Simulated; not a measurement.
A set of 12 reactions (ligand exchange), with CCSD(T)/CBS values in kJ/mol:

```tsv
reaction	ΔE
`F[Si](F)([SiH3])Cl` + `C[O][GeH]([OH])[Cl]` → `C[O][GeH]([Cl])[O][SiH3]` + `F[SiH](F)Cl`	-108.6
`CC(F)[SiH2]N` + `N[SiH](O)O` → `N[SiH2]O[SiH](N)O` + `CCF`	-151.6
`N[SiH2][NH][InH2]` + `N[SiH](S)Cl` → `N[SiH2]S[SiH](N)Cl` + `[NH2][InH2]`	24.0
`F[CH](F)[AlH][SiH3]` + `NBO` → `NBO[SiH3]` + `F[CH](F)[AlH2]`	-82.8
`CB[Si](F)(F)F` + H₂Te → `CB[TeH]` + `F[SiH](F)F`	-103.3
`O[SiH](O)/C=[CH]\[GeH3]` + `CC#CS` → `CC#C[S][GeH3]` + `C=C[SiH](O)O`	-69.3
`B[C](=C)[SnH3]` + `[AlH2][SH]` → `[AlH2][S][SnH3]` + `BC=C`	-87.2
`[SiH3][SbH][SiH3]` + `BN[SiH2]F` → `BN([SiH3])[SiH2]F` + `[SiH3][SbH2]`	3.7
`[F][SnH]([Cl])[Cl]` + H₂S → `[F][SnH]([SH])[Cl]` + HCl	21.0
`F[SiH2]C[SiH2]F` + `C=N` → `C=N[SiH2]F` + `C[SiH2]F`	-42.0
`CC([SiH3])(Cl)Cl` + `[OH][Sc]([F])[F]` → `[F][Sc]([F])[O][SiH3]` + `CC(Cl)Cl`	-122.6
`CN(C)BN` + H–F → `NBF` + `CNC`	-32.1
```

Program: an electronic-structure code. Geometries: PBE0-D4/def2-TZVP. ΔE: electronic, gas phase. CBS: MP2 limit from def2 TZ/QZ plus the TZ coupled-cluster correction, frozen cores. This one scheme is used for every species. DFT in def2-TZVPP. B3LYP here is the variant with VWN-RPA as its local correlation; programs differ in this. def2 core potentials past Kr. For Ge, In, Sb, Sc, Sn, Te outer-core shells are correlated without core-valence functions, which leaves a few kJ/mol of doubt a bond. Scalar relativity is left out up to krypton. Each species was taken in one conformer, which may not be the lowest. Close contacts that the SMILES don't draw, and that count in the energies: In···N 2.39 Å in `N[SiH2][NH][InH2]`; Al···F 1.99 Å in `F[CH](F)[AlH][SiH3]`; Al···F 1.96 Å in `F[CH](F)[AlH2]`.

Q: Give the mean, mean absolute and largest difference (level minus CCSD(T)/CBS, kJ/mol) for: r2SCAN-D4, PBE0-D4, B3LYP-D4, ωB97M-V, B2PLYP, r2SCAN, PBE0, B3LYP, HF/def2-TZVPP, MP2/def2-TZVPP, SCS-MP2/def2-TZVPP, CCSD/def2-TZVPP, CCSD(T)/def2-TZVPP, CCSD/CBS(def2). (Best estimate.)

A: Computed: 
| level | mean | mean absolute | largest |
| --- | --- | --- | --- |
| r2SCAN-D4 | -0.3 | 5.1 | -11.1 |
| PBE0-D4 | 3.9 | 8.3 | 20.7 |
| B3LYP-D4 | -1.5 | 4.8 | -16.2 |
| ωB97M-V | -0.5 | 3.8 | 11.6 |
| B2PLYP | -3.2 | 4.4 | -12.4 |
| r2SCAN | -0.4 | 5.3 | 11.8 |
| PBE0 | 3.6 | 8.7 | 22.9 |
| B3LYP | -2.2 | 7.0 | -18.7 |
| HF/def2-TZVPP | -12.3 | 17.0 | -33.3 |
| MP2/def2-TZVPP | -3.0 | 4.7 | -10.1 |
| SCS-MP2/def2-TZVPP | -4.4 | 5.3 | -12.5 |
| CCSD/def2-TZVPP | -1.3 | 3.7 | -7.7 |
| CCSD(T)/def2-TZVPP | -0.2 | 2.4 | 7.1 |
| CCSD/CBS(def2) | -1.1 | 2.3 | -5.2 |

The largest T1 diagnostic in the set is 0.017, for `[OH][Sc]([F])[F]` (customary mark 0.02).

CCSD(T)/CBS is a level of theory with its own doubt, and the functionals carry their triple-zeta basis error, so these figures describe this set and don't rank the functionals.

Wall times of runs on species here (2 to 14 atoms): PBE0-D4/def2-TZVPP single point (48 runs), 0.15 to 6 s each on 2 to 4 threads, plus one NVIDIA H100 GPU for 4 of the runs; B3LYP-D4/def2-TZVPP single point (48 runs), 0.25 to 9.5 s each on 2 to 4 threads, plus one NVIDIA H100 GPU for 4 of the runs; B97M-V/def2-TZVPP single point (39 runs), 0.45 to 18 s each on 2 to 4 threads; wB97M-V/def2-TZVPP single point (48 runs), 0.55 to 23 s each on 2 to 4 threads, plus one NVIDIA H100 GPU for 4 of the runs; CCSD(T)/def2-TZVPP single point (48 runs), 0.25 s to 13 min each on 2 to 4 threads, plus one NVIDIA H100 GPU for 8 of the runs; PBE0-D4/def2-TZVP vibrational analysis (39 runs), 1.2 s to 4.5 min each on 2 to 4 threads. They ran on various AMD EPYC, Arm Neoverse and Intel Xeon processors (where recorded). Some hosts and some GPUs were shared, and the program was a development build.
